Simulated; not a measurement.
C2H8N2W: where a starting geometry ends

The starting geometry of this gas-phase singlet was optimised with GFN2-xTB.

```xyz
13

C     0.7446   -0.0139   -1.6354
C     0.9710   -1.5985    0.9893
N    -2.1443    0.8173   -0.4885
N     1.1574    1.4737    1.0209
W     0.1518    0.2467    0.1296
H    -2.0017    1.5453   -1.1915
H    -2.6103    0.0255   -0.9342
H    -2.7425    1.1882    0.2512
H     1.8901   -2.0243    0.5834
H     0.1515   -2.3258    0.7963
H     1.1001   -1.5068    2.0750
H     1.3724    0.0717   -2.5119
H     1.9597    2.1009    0.9157
```

Predict what it relaxes into with PBE0-D4/def2-SVP.

It keeps its bonds.

The energy falls by 0.54 eV over 11 steps:

```json
{"step": "1", "E − E(last) (eV)": "0.543"}
{"step": "2", "E − E(last) (eV)": "0.095"}
{"step": "3", "E − E(last) (eV)": "0.028"}
{"step": "4", "E − E(last) (eV)": "0.009"}
{"step": "5", "E − E(last) (eV)": "0.004"}
{"step": "7", "E − E(last) (eV)": "0.001"}
{"step": "8", "E − E(last) (eV)": "0.000"}
{"step": "9", "E − E(last) (eV)": "0.000"}
{"step": "10", "E − E(last) (eV)": "0.000"}
{"step": "11", "E − E(last) (eV)": "0.000"}
```

Final geometry (Å):

| atom | x (Å) | y (Å) | z (Å) |
| --- | --- | --- | --- |
| C | 0.7331 | -0.0519 | -1.6182 |
| C | 0.8579 | -1.6318 | 1.0003 |
| N | -1.9431 | 0.8106 | -0.3738 |
| N | 1.0129 | 1.5062 | 0.8234 |
| W | 0.1568 | 0.1531 | 0.0482 |
| H | -1.8308 | 1.6493 | -0.9476 |
| H | -2.4603 | 0.1431 | -0.9478 |
| H | -2.5241 | 1.0642 | 0.4273 |
| H | 1.9355 | -1.8132 | 0.8666 |
| H | 0.3397 | -2.5057 | 0.5628 |
| H | 0.6576 | -1.5979 | 2.0872 |
| H | 1.3275 | 0.0856 | -2.5292 |
| H | 1.7372 | 2.1884 | 0.6008 |

The end wasn't checked by frequencies. Atoms past krypton carry core potentials, without spin–orbit terms. Run with an electronic-structure code, 23 s on 2 threads of Intel(R) Xeon(R) 6975P-C (Granite Rapids), with other jobs on the host.
